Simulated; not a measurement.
Molecular dynamics of MoS2

Input:

```yaml
accuracy: low
crystal:
  lattice:
    - [9.54, 0.0, 0.0]
    - [-4.77, 8.261882, 0.0]
    - [0.0, 0.0, 14.15]
  atoms:
    - { symbol: Mo, position: [0.0, 0.0, 0.1819788] }
    - { symbol: S, position: [0.22222222, 0.11111111, 0.28957394] }
    - { symbol: S, position: [0.22222222, 0.11111111, 0.07438366] }
    - { symbol: Mo, position: [1.0e-08, 0.33333334, 0.1819788] }
    - { symbol: S, position: [0.22222223, 0.44444445, 0.28957394] }
    - { symbol: S, position: [0.22222223, 0.44444445, 0.07438366] }
    - { symbol: Mo, position: [1.0e-08, 0.66666668, 0.1819788] }
    - { symbol: S, position: [0.22222223, 0.77777779, 0.28957394] }
    - { symbol: S, position: [0.22222223, 0.77777779, 0.07438366] }
    - { symbol: Mo, position: [0.33333333, 0.0, 0.1819788] }
    - { symbol: S, position: [0.55555555, 0.11111111, 0.28957394] }
    - { symbol: S, position: [0.55555555, 0.11111111, 0.07438366] }
    - { symbol: Mo, position: [0.33333333, 0.33333334, 0.1819788] }
    - { symbol: S, position: [0.55555555, 0.44444445, 0.28957394] }
    - { symbol: S, position: [0.55555555, 0.44444445, 0.07438366] }
    - { symbol: Mo, position: [0.33333334, 0.66666668, 0.1819788] }
    - { symbol: S, position: [0.55555556, 0.77777779, 0.28957394] }
    - { symbol: S, position: [0.55555556, 0.77777779, 0.07438366] }
    - { symbol: Mo, position: [0.66666665, 0.0, 0.1819788] }
    - { symbol: S, position: [0.88888887, 0.11111111, 0.28957394] }
    - { symbol: S, position: [0.88888887, 0.11111111, 0.07438366] }
    - { symbol: Mo, position: [0.66666666, 0.33333334, 0.1819788] }
    - { symbol: S, position: [0.88888888, 0.44444445, 0.28957394] }
    - { symbol: S, position: [0.88888888, 0.44444445, 0.07438366] }
    - { symbol: Mo, position: [0.66666667, 0.66666668, 0.1819788] }
    - { symbol: S, position: [0.88888889, 0.77777779, 0.28957394] }
    - { symbol: S, position: [0.88888889, 0.77777779, 0.07438366] }
basis:
  ecutwfc: 420.0
kpoints:
  mp_grid: { grid: [1, 1, 1] }
hamiltonian:
  xc: lda
scf:
  occupations: { method: fermi_dirac, width: 0.02 }
  lower_state_search: "off"
md:
  timestep: 2
  n_steps: 290
  ensemble: nvt_langevin
  temperature: 1200.0
  initial_velocities: maxwell_boltzmann
  seed: 208307
  friction: 0.05
```

Command:

```bash
$ dft run input.yaml --threads 2 --pin off --max-ram 5120MiB --backend cpu --events-out ev --progress --plain --runs-dir out
```

It starts from a relaxed structure.

Output, in part (step lines):

```
md step     0: t =     0.00 fs  T =  1155.6 K  F+E_penalty+E_count = -59263.17584211 eV  E_kin = 4.032912 eV  (11 SCF iters)
md step     1: t =     2.00 fs  T =  1036.8 K  F+E_penalty+E_count = -59263.12300667 eV  E_kin = 3.618445 eV  (11 SCF iters)
md step     2: t =     4.00 fs  T =  1320.8 K  F+E_penalty+E_count = -59262.96840737 eV  E_kin = 4.609476 eV  (10 SCF iters)
md step     3: t =     6.00 fs  T =  1634.3 K  F+E_penalty+E_count = -59262.69205679 eV  E_kin = 5.703814 eV  (10 SCF iters)
md step     4: t =     8.00 fs  T =  1465.7 K  F+E_penalty+E_count = -59262.29420614 eV  E_kin = 5.115328 eV  (11 SCF iters)
md step     5: t =    10.00 fs  T =  1282.3 K  F+E_penalty+E_count = -59261.81973086 eV  E_kin = 4.475415 eV  (9 SCF iters)
md step     6: t =    12.00 fs  T =  1208.1 K  F+E_penalty+E_count = -59261.30844171 eV  E_kin = 4.216249 eV  (8 SCF iters)
md step     7: t =    14.00 fs  T =  1079.1 K  F+E_penalty+E_count = -59260.82176301 eV  E_kin = 3.766254 eV  (9 SCF iters)
[... lines left out ...]
md step   290: t =   580.00 fs  T =   866.8 K  F+E_penalty+E_count = -59259.45012872 eV  E_kin = 3.025143 eV  (12 SCF iters)
```

The steps, from the saved trajectory:

```
time (fs)  T (K)  potential energy less start (eV)
        0   1156                             0.000
       18    952                             3.093
       36   1099                             3.456
       54   1245                             4.476
       72   1529                             4.017
       90    897                             3.762
      108   1156                             3.017
      126   1229                             4.146
      144   1096                             4.828
      162   1221                             4.358
      180   1375                             4.678
      198    932                             4.585
      216    868                             4.789
      234   1488                             3.718
      252   1158                             4.424
      270   1100                             4.133
      288   1626                             3.412
      306   1376                             4.503
      324   1248                             3.967
      342   1051                             3.339
      360   1032                             4.223
      378   1217                             3.528
      396   1111                             2.911
      414   1122                             3.560
      432   1182                             4.147
      450    991                             4.027
      468    896                             4.486
      486   1425                             3.978
      504   1180                             4.868
      522   1221                             4.667
      540   1100                             3.901
      558   1187                             4.593
      576   1266                             3.608
```

The run went to its last step. A run of 0.58 ps of so small a system gives no equilibrium averages. Limits of this set-up: coarse k mesh, slab without dipole correction, a typed lattice constant that wasn't relaxed here, low accuracy level.

Mean squared displacements from the first frame to the last, about the centre of mass: Mo 0.02 Å², S 0.03 Å².

Last frame:

```xyz
27
Lattice="9.5400 0.0000 0.0000 -4.7700 8.2619 0.0000 0.0000 0.0000 14.1500" Properties=species:S:1:pos:R:3
Mo -0.023 -0.019 2.747
S 1.585 0.828 4.149
S 1.839 0.841 1.035
Mo -1.368 2.651 2.792
S 0.229 3.640 4.350
S 0.062 3.575 1.013
Mo -3.131 5.337 2.544
S -1.506 6.370 4.136
S -1.451 6.426 1.025
Mo 3.421 -0.066 2.557
S 4.955 0.648 4.145
S 4.937 0.591 0.908
Mo 1.644 2.614 2.626
S 3.382 3.389 4.027
S 3.222 3.474 0.924
Mo 0.066 5.407 2.638
S 1.573 6.383 4.184
S 1.835 6.279 1.142
Mo 6.412 -0.112 2.501
S 7.859 0.633 4.230
S 8.004 0.889 1.079
Mo 4.922 2.436 2.475
S 6.407 3.517 3.926
S 6.735 3.483 1.110
Mo 3.300 5.401 2.653
S 4.830 6.270 4.039
S 4.974 6.347 1.114
```

Run time: 19 min on 2 threads of Intel(R) Xeon(R) Platinum 8375C CPU @ 2.90GHz (Ice Lake) (shared host), peak memory 0.92 GiB.
